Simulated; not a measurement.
Two isomers of CH8N2Si2: A = `[SiH3][SiH]1NCN1`, B = `C=N[SiH](N)[SiH3]`.

Computed with an electronic-structure code on PBE0-D4/def2-TZVP structures; ΔE is electronic, products minus reactants. CCSD(T)/CBS is the MP2 limit (def2-TZVPP, def2-QZVPP) plus CCSD(T) − MP2 in def2-TZVPP, frozen cores. Functionals use def2-TZVPP. B3LYP here is the variant with VWN-RPA as its local correlation; programs differ in this. Each species was taken in one conformer, which may not be the lowest.

A:

Z-matrix (Å, degrees):
```
Si
N 1 1.733
C 1 2.289 2 39.9
Si 1 2.345 2 117.4 3 126.1
N 1 1.733 2 78.8 3 10.9
H 1 1.504 2 116.9 3 -103.7
H 2 1.004 1 132.0 3 131.9
H 3 1.101 1 116.5 2 -98.4
H 3 1.098 1 134.9 2 81.6
H 4 1.491 1 110.0 2 -166.4
H 4 1.487 1 111.4 2 -45.6
H 4 1.491 1 110.0 2 75.2
H 5 1.004 1 132.0 2 -142.8
```

B:

Z-matrix (Å, degrees):
```
Si
N 1 1.752
Si 1 2.341 2 105.7
N 1 1.712 2 113.7 3 119.5
H 1 1.496 2 109.4 3 -121.4
C 2 1.258 1 123.7 3 113.0
H 3 1.488 1 110.7 2 -47.7
H 3 1.490 1 110.2 2 72.3
H 3 1.488 1 110.6 2 -168.0
H 4 1.008 1 120.0 2 77.5
H 4 1.007 1 120.3 2 -67.3
H 6 1.097 2 120.6 1 -178.5
H 6 1.103 2 124.1 1 1.6
```

Task: Which is lower in electronic energy at CCSD(T)/CBS, and by how much? (Estimate.)

Result: the program gave: B, by 10.8 kcal/mol.

Task: Give E(B) − E(A) in kcal/mol with B3LYP, ωB97M-V, MP2/def2-TZVPP, CCSD(T)/def2-TZVPP, HF/def2-TZVPP, B2PLYP, PBE0-D4. (Best estimate.)

Result: the program gave: B3LYP -13.5, ωB97M-V -9.9, MP2/def2-TZVPP -9.9, CCSD(T)/def2-TZVPP -11.4, HF/def2-TZVPP -14.1, B2PLYP -12.7, PBE0-D4 -7.0. None reverses the order clearly.

Largest T1 diagnostic: 0.013.

In def2-TZVPP, CCSD(T) changes the Hartree–Fock value by +2.7 kcal/mol (the triples alone add −0.4 kcal/mol) and MP2 changes it by +4.2 kcal/mol. From PBE to PBE0 (25 % exact exchange), in def2-TZVPP and without D4, E(B) − E(A) moves by +2.5 kcal/mol.

Wall times of runs on species here (13 atoms): PBE0-D4/def2-TZVPP single point (2 runs), 3.5 to 4.2 s each; wB97M-V/def2-TZVPP single point (2 runs), 13 to 15 s each; MP2/def2-QZVPP single point (2 runs), 28 to 34 s each; PBE0-D4/def2-TZVP relaxation (2 runs), 31 to 46 s each; CCSD(T)/def2-TZVPP single point (2 runs), 3.6 to 4.3 min each. They ran on 4 threads of Arm Neoverse V1 or Arm Neoverse V2. The hosts were shared with other jobs. The program was a development build.
